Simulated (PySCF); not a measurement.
**CH9FGeSi2**

CH9FGeSi2 is a small molecule, neutral, singlet. The structure, one conformer, was relaxed in the gas phase by PBE0-D3(BJ)/def2-SVP. No frequency run checks that it is a minimum.

SMILES: F[SiH]([GeH3])C[SiH3]

| atom | x (Å) | y (Å) | z (Å) |
| --- | --- | --- | --- |
| Si1 | 1.205 | -0.421 | -0.265 |
| C2 | -0.387 | -1.329 | 0.088 |
| Si3 | -1.952 | -0.526 | -0.589 |
| Ge4 | 1.249 | 1.734 | 0.744 |
| F5 | 2.454 | -1.277 | 0.353 |
| H6 | 1.423 | -0.329 | -1.740 |
| H7 | -0.305 | -2.348 | -0.330 |
| H8 | -0.500 | -1.437 | 1.181 |
| H9 | -1.841 | -0.327 | -2.067 |
| H10 | -3.141 | -1.384 | -0.308 |
| H11 | -2.161 | 0.809 | 0.051 |
| H12 | 2.660 | 2.343 | 0.672 |
| H13 | 0.271 | 2.686 | 0.028 |
| H14 | 0.831 | 1.641 | 2.224 |

Shieldings: GIAO PBE0/pcSseg-1. Shifts are against computed references at the same level: C TMS (σ 184.4 ppm), H TMS (σ 31.27 ppm), Si TMS (σ 352.0 ppm). Core levels by delta-SCF with SCAN, pcX-2 on the ionised atom and pcseg-1 elsewhere, spin-free X2C (2p3/2 is the spin-free 2p value less a third of a first-order spin-orbit splitting); from the vacuum level, for chosen atoms.

Problem. Give the shieldings and core levels atom by atom.

Solution. 
| atoms | bonded to | σ (ppm) | δ (ppm) | core level (eV) |
| --- | --- | --- | --- | --- |
| Si1 | 1 C + 1 F + 1 Ge + 1 H | 318.6 | 33.4 | 2p3/2 107.52 |
| C2 | 2 Si + 2 H | 187.0 | -2.6 | 1s 290.19 |
| Si3 | 1 C + 3 H | 427.1 | -75.1 | 2p3/2 106.95 |
| Ge4 | 1 Si + 3 H | 1682.8 | - | - |
| F5 | 1 Si | 379.1 | - | 1s 691.88 |
| H6 | 1 Si | 25.58 | 5.69 | - |
| H7 | 1 C | 30.56 | 0.70 | - |
| H8 | 1 C | 30.75 | 0.52 | - |
| H9 H10 H11 | 1 Si | 27.38 | 3.88 | - |
| H12 H13 H14 | 1 Ge | 27.78 | 3.49 | - |

Values are those of this one static structure, with the three H of a rotating XH3 group averaged; atoms that internal rotation interchanges would show their mean in an NMR spectrum.

Problem. Which of Si1, Si3 holds its core electrons tightest, and by how much against the loosest?

Solution. Si1 (bonded to 1 C + 1 F + 1 Ge + 1 H), by 0.58 eV over Si3 (bonded to 1 C + 3 H).

Problem. By CAM-B3LYP/def2-SVPD (TDDFT singlets, Tamm-Dancoff triplets, ionisation by delta-SCF), where does absorption start, and what does vertical ionisation take?

Solution. The lowest singlet lies at 6.65 eV (f 0.014), the strongest of the first 6 at 8.07 eV (f 0.220), the lowest triplet at 5.97 eV; vertical ionisation takes 10.18 eV.

Shieldings and excitations lack spin-orbit coupling, which matters at and next to atoms heavier than Zn.

Run times: 3 timed runs behind this (inputs of 14 atoms) needed 23 s to 2.1 min of wall time each, on one thread of Arm Neoverse V1. For example: PBE0/pcSseg-1 NMR shielding, 23 s; TDDFT CAM-B3LYP/def2-SVPD, 2.1 min. This isn't a like-for-like benchmark. The hosts were shared, so the times are rough.
